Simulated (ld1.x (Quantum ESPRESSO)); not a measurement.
# Cutoff test, radium, RRKJ

ld1.x (Quantum ESPRESSO) 7.5 input, shortened:

```
&input
   title='Ra', zed=88., rel=1, dft='PBE', iswitch=3,
   config='[Rn] 6d0 7s1.75 7p0.25'
 /
 &inputp
   pseudotype=2, tm=.false., lloc=0,
   nlcc=.false.
 /
3
6P  2  1   6.00   0.00  2.45  2.45  0.0
6D  3  2   0.00   0.00  3.90  3.90  0.0
7S  1  0   1.75   0.00  3.40  3.40  0.0
 &test
   configts(1)='6p6 6d0 7s1.75 7p0.25'
 /
```

Occupied shells without a wave of their own: 7p. They enter only through the test configuration that unscreens the potential.

The pseudo-atom Hamiltonian at the reference potential is diagonalised in spherical Bessel functions j_l(qr) that vanish at 20 bohr, with q² up to the cutoff. All-electron valence levels (Ry): 6p -1.2443, 7p -0.0865, 6d -0.1138, 7s -0.2560.

How do the lowest levels (Ry) of each channel move with the cutoff, and are there ghosts?

```csv
cutoff (Ry),p #1,p #2,d #1,s #1,f #1,Σ f·Δε (mRy)
8,-1.1500,-0.0729,-0.1138,-0.2552,0.0715,568.1
10,-1.1667,-0.0735,-0.1138,-0.2554,0.0715,466.9
15,-1.2266,-0.0746,-0.1138,-0.2559,0.0715,107.0
18,-1.2381,-0.0748,-0.1138,-0.2559,0.0715,37.4
25,-1.2441,-0.0750,-0.1138,-0.2559,0.0715,1.2
30,-1.2442,-0.0750,-0.1138,-0.2559,0.0715,1.1
40,-1.2443,-0.0750,-0.1138,-0.2560,0.0715,0.2
45,-1.2443,-0.0750,-0.1138,-0.2560,0.0715,0.2
400,-1.2443,-0.0750,-0.1138,-0.2560,0.0715,0.0
```

Result: no extra level below or beside the all-electron valence levels (p, d, s, f tested); 10 mRy is reached at 21 Ry and 1 mRy at 35 Ry.

Its largest configuration-test error is -364 meV.

Time and hardware: the calculation behind this took 2.3 s on one thread (processor not recorded).
